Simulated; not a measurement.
Species: the cobalt ion Co2+. Configuration: [Ne] 3s2 3p5 3d7 4f1 (not the ground configuration). All-electron calculation, scalar-relativistic Kohn-Sham, r2SCAN, spin-polarised, spherical densities, finite nucleus; open shells are filled with parallel spins first; meta-GGA in the generalised Kohn-Sham scheme; Fermi nuclear charge, rms radius 3.7875 fm. Program: a radial shooting solver on a logarithmic mesh with Libxc functionals.

Radial electron density D(r) = 4 pi r^2 rho(r):

```
   r/bohr * D(r) (the largest magnitude, 36.5, reaches the edge; | marks zero)
 0.003891 |  *
  0.00519 |     *
 0.006978 |        *
 0.009307 |             *
  0.01251 |                    *
  0.01682 |                             *
  0.02244 |                                      *
  0.03017 |                                              *
  0.04024 |                                                *
   0.0541 |                                             *
  0.07273 |                                       *
    0.097 |                                      *
   0.1304 |                                               *
   0.1739 |                                                      *
   0.2339 |                                               *
   0.3144 |                             *
   0.4194 |                     *
   0.5638 |                         *
    0.752 |                         *
    1.011 |               *
    1.359 |     *
    1.813 | *
    2.438 *
    3.251 *
    4.371 *
    5.877 *
    7.838 *
    10.54 *
    14.06 *
```

D(r) has 4 maxima, at r = 0.0390, 0.180, 0.651, 5.30 bohr, and minima at 0.0853, 0.423, 3.15 bohr, inside which lie 2.11, 10.81, 24.05 electrons.

The calculation behind this needed 0.34 s of wall time on one thread (processor not recorded).
